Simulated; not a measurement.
Input for the program: U-CCSD(T)/def2-SVP on H5InO (SMILES O.[InH3]), a point of a bond scan (R = 2.219 Å). Elements past Kr take the def2 small-core potentials; no spin–orbit coupling. The run froze 10 orbitals, filled d shells among them.

Input:
```yaml
crystal:
  periodic: [false, false, false]
  atoms:
    - {symbol: In, position_ang: [-0.36095221, 0.17309919, -0.05440383]}
    - {symbol: H, position_ang: [-0.82083159, 0.51181412, 1.57891590]}
    - {symbol: H, position_ang: [0.36856977, 1.41742178, -1.02914216]}
    - {symbol: H, position_ang: [-0.94566902, -1.26456799, -0.84299448]}
    - {symbol: O, position_ang: [1.83588546, -0.87356374, 0.37552369]}
    - {symbol: H, position_ang: [3.45182868, 0.24842272, -0.65080846]}
    - {symbol: H, position_ang: [1.85903622, -1.77227471, 0.02552668]}
basis:
  gaussian:
    orbitals: def2-SVP
correlation: {method: ccsd_t, electrons: outside_noble_gas}
scf: {omitted_lower_state_checks: [cluster_reference]}
magnetization: {spin_polarized: true, initial_magnetization: 0}
```

Program output:

```
WARN dft: RAYON_NUM_THREADS=1 ignored (pool sized by the plan → 1); use --threads N
Functional definition: HF
these checks for a lower state are left out or cut short: cluster_reference
integrals: 0.07 GiB planned
727 factors; integrals over basis functions are off by at most 8.5e-4 eV
mean field: 0.20 GiB planned
mean field evaluation 1: about -7250.1055 eV, gradient 2.8e1 eV
mean field evaluation 2: about -7250.1494 eV, gradient 2.8e1 eV
mean field evaluation 4: about -7254.9236 eV, gradient 2.7e0 eV
mean field evaluation 8: about -7255.0757 eV, gradient 1.5e-1 eV
mean field evaluation 16: about -7255.0629 eV, gradient 1.2e0 eV
mean field evaluation 32: about -7258.4086 eV, gradient 1.4e-5 eV
mean field evaluation 64: about -7255.7628 eV, gradient 1.4e1 eV
mean field evaluation 96: about -7255.0761 eV, gradient 1.1e-2 eV
mean field -7258.40859271 eV, -266.7415958561 hartree, gradient 2.0e-6 eV, S^2 0.964526; 9 other end points of the search recorded, 0 dependent functions left out
10 core orbitals not correlated, not the lowest: weight in the atoms' cores, before any rotation towards them, 0.990 or more for the frozen orbitals, at most 0.005 for the correlated occupied ones
reference -7258.40859271 eV, -266.7415958561 hartree; 7, 7 occupied and 48, 48 virtual orbitals, 727 factors
second order -6.14313751 eV of doubles, -0.00000000 eV of singles
coupled cluster: 0.20 GiB planned
cycle   1  -6.83187728 eV  change   -6.9e-1 eV  update   6.8e-2
cycle   2  -7.11513860 eV  change   -2.8e-1 eV  update   2.6e-2
cycle   3  -7.15232489 eV  change   -3.7e-2 eV  update   1.5e-2
cycle   4  -7.15914568 eV  change   -6.8e-3 eV  update   1.0e-2
cycle   5  -7.16536929 eV  change   -6.2e-3 eV  update   7.3e-3
cycle   6  -7.17361976 eV  change   -8.3e-3 eV  update   5.7e-3
cycle   7  -7.18078237 eV  change   -7.2e-3 eV  update   4.6e-3
cycle   8  -7.18887769 eV  change   -8.1e-3 eV  update   3.8e-3
cycle   9  -7.19393741 eV  change   -5.1e-3 eV  update   3.0e-3
cycle  10  -7.19835348 eV  change   -4.4e-3 eV  update   2.3e-3
cycle  11  -7.20152577 eV  change   -3.2e-3 eV  update   1.7e-3
cycle  12  -7.20259202 eV  change   -1.1e-3 eV  update   1.1e-3
cycle  13  -7.20274110 eV  change   -1.5e-4 eV  update   9.5e-4
cycle  14  -7.20260719 eV  change    1.3e-4 eV  update   8.5e-4
cycle  15  -7.20270573 eV  change   -9.9e-5 eV  update   7.1e-4
cycle  16  -7.20353849 eV  change   -8.3e-4 eV  update   5.4e-4
cycle  17  -7.20392500 eV  change   -3.9e-4 eV  update   3.8e-4
cycle  18  -7.20397556 eV  change   -5.1e-5 eV  update   2.8e-4
cycle  19  -7.20386996 eV  change    1.1e-4 eV  update   2.5e-4
cycle  20  -7.20379038 eV  change    8.0e-5 eV  update   2.1e-4
cycle  21  -7.20376354 eV  change    2.7e-5 eV  update   1.6e-4
cycle  22  -7.20378835 eV  change   -2.5e-5 eV  update   1.0e-4
cycle  23  -7.20378988 eV  change   -1.5e-6 eV  update   6.0e-5
cycle  24  -7.20376532 eV  change    2.5e-5 eV  update   4.1e-5
cycle  25  -7.20375317 eV  change    1.2e-5 eV  update   2.7e-5
cycle  26  -7.20374453 eV  change    8.6e-6 eV  update   1.9e-5
cycle  27  -7.20373122 eV  change    1.3e-5 eV  update   1.6e-5
cycle  28  -7.20369976 eV  change    3.1e-5 eV  update   1.3e-5
cycle  29  -7.20367727 eV  change    2.2e-5 eV  update   1.0e-5
cycle  30  -7.20365431 eV  change    2.3e-5 eV  update   8.1e-6
cycle  31  -7.20364128 eV  change    1.3e-5 eV  update   5.7e-6
cycle  32  -7.20363869 eV  change    2.6e-6 eV  update   3.4e-6
coupled cluster: 0.20 GiB planned
perturbative correction -0.13574861 eV, -0.0049886695 hartree
WARN: the results are in doubt because among natural orbitals the method converges to other amplitudes
Total energy: -7265.74798001 eV, -267.0113133646 hartree
In doubt: among natural orbitals the method converges to other amplitudes
Checks for a lower state left out: cluster_reference
```

Self-consistency was reached. Its determinant has ⟨S²⟩ = 0.96, a mixture of spin states.

Warnings raised: other amplitudes.

Cost: around 10 core-seconds (rough).
